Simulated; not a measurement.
Relative stability

The two ends of one reaction step of C$_{4}$H$_{12}$Si, closed shell (PBE0-D4/def2-TZVP).

A:

```json
{"atom": "Si1", "x (Å)": "0.0000", "y (Å)": "0.0000", "z (Å)": "0.0000"}
{"atom": "C2", "x (Å)": "1.4318", "y (Å)": "0.7856", "z (Å)": "0.9227"}
{"atom": "C3", "x (Å)": "0.6011", "y (Å)": "-0.6428", "z (Å)": "-1.6566"}
{"atom": "H4", "x (Å)": "1.3881", "y (Å)": "-1.3910", "z (Å)": "-1.5279"}
{"atom": "C5", "x (Å)": "-1.3435", "y (Å)": "1.2797", "z (Å)": "-0.2760"}
{"atom": "C6", "x (Å)": "-0.6895", "y (Å)": "-1.4226", "z (Å)": "1.0099"}
{"atom": "H7", "x (Å)": "1.8572", "y (Å)": "1.6186", "z (Å)": "0.3564"}
{"atom": "H8", "x (Å)": "1.1110", "y (Å)": "1.1728", "z (Å)": "1.8937"}
{"atom": "H9", "x (Å)": "2.2316", "y (Å)": "0.0616", "z (Å)": "1.1010"}
{"atom": "H10", "x (Å)": "-0.2130", "y (Å)": "-1.1093", "z (Å)": "-2.2182"}
{"atom": "H11", "x (Å)": "1.0078", "y (Å)": "0.1659", "z (Å)": "-2.2700"}
{"atom": "H12", "x (Å)": "-1.7164", "y (Å)": "1.6721", "z (Å)": "0.6740"}
{"atom": "H13", "x (Å)": "-0.9699", "y (Å)": "2.1245", "z (Å)": "-0.8612"}
{"atom": "H14", "x (Å)": "-2.1926", "y (Å)": "0.8509", "z (Å)": "-0.8153"}
{"atom": "H15", "x (Å)": "-1.0466", "y (Å)": "-1.0785", "z (Å)": "1.9844"}
{"atom": "H16", "x (Å)": "0.0718", "y (Å)": "-2.1876", "z (Å)": "1.1855"}
{"atom": "H17", "x (Å)": "-1.5292", "y (Å)": "-1.9001", "z (Å)": "0.4975"}
```

B:

Si1  (-0.792, -0.459, -0.751)
C2  (2.151, 0.908, 1.269)
C3  (-0.074, -0.967, -2.204)
H4  (1.946, 0.593, 0.245)
C5  (-1.573, 1.218, -0.545)
C6  (-0.854, -1.524, 0.774)
H7  (3.009, 1.579, 1.276)
H8  (1.284, 1.430, 1.677)
H9  (2.370, 0.033, 1.881)
H10  (0.381, -1.945, -2.315)
H11  (-0.043, -0.338, -3.086)
H12  (-1.072, 1.788, 0.242)
H13  (-1.507, 1.784, -1.476)
H14  (-2.627, 1.131, -0.267)
H15  (-0.336, -1.040, 1.606)
H16  (-0.377, -2.487, 0.583)
H17  (-1.885, -1.704, 1.088)
(Å)

Basis: def2-TZVPP; cores frozen in the correlated methods. B3LYP uses VWN-RPA correlation.

Problem. Which structure is lower at CCSD(T), and by how much? (Judge from chemistry; the value comes from the calculation.)

Solution. Computed: A, by 2.176 eV (electronic energy, against the other). By their contacts, A is C₄H₁₂Si (C[Si](C)(C)C) and B is a complex of C₃H₈Si (C=[Si](C)C) + CH₄.

All methods give the same order:

```json
{"method": "SPW92", "E(B) − E(A) (eV)": "2.291"}
{"method": "PBE-D4", "E(B) − E(A) (eV)": "2.077"}
{"method": "BLYP-D4", "E(B) − E(A) (eV)": "1.917"}
{"method": "r2SCAN-D4", "E(B) − E(A) (eV)": "2.206"}
{"method": "B97M-V", "E(B) − E(A) (eV)": "2.141"}
{"method": "PBE0-D4", "E(B) − E(A) (eV)": "2.258"}
{"method": "B3LYP-D4", "E(B) − E(A) (eV)": "2.080"}
{"method": "r2SCAN0-D4", "E(B) − E(A) (eV)": "2.320"}
{"method": "BHLYP-D4", "E(B) − E(A) (eV)": "2.263"}
{"method": "CAM-B3LYP-D4", "E(B) − E(A) (eV)": "2.211"}
{"method": "wB97X-V", "E(B) − E(A) (eV)": "2.324"}
{"method": "wB97M-V", "E(B) − E(A) (eV)": "2.238"}
{"method": "B2PLYP", "E(B) − E(A) (eV)": "2.107"}
{"method": "PBE-QIDH", "E(B) − E(A) (eV)": "2.352"}
{"method": "RPA on PBE", "E(B) − E(A) (eV)": "2.103"}
{"method": "HF", "E(B) − E(A) (eV)": "2.242"}
{"method": "MP2", "E(B) − E(A) (eV)": "2.245"}
{"method": "CCSD", "E(B) − E(A) (eV)": "2.222"}
{"method": "CCSD(T)", "E(B) − E(A) (eV)": "2.176"}
```

The T1 diagnostic stays at or below 0.012.

For scale, one of the runs: CCSD(T)/def2-TZVPP, 334 basis functions, launched by `dft run in.yaml --threads 8 --pin off --events-out ev --progress --plain --max-ram 19148MiB`. Time: 62 s of wall clock on 8 CPU threads of an Intel Xeon 6975P-C; the host was shared. Peak host memory: 17 GiB.
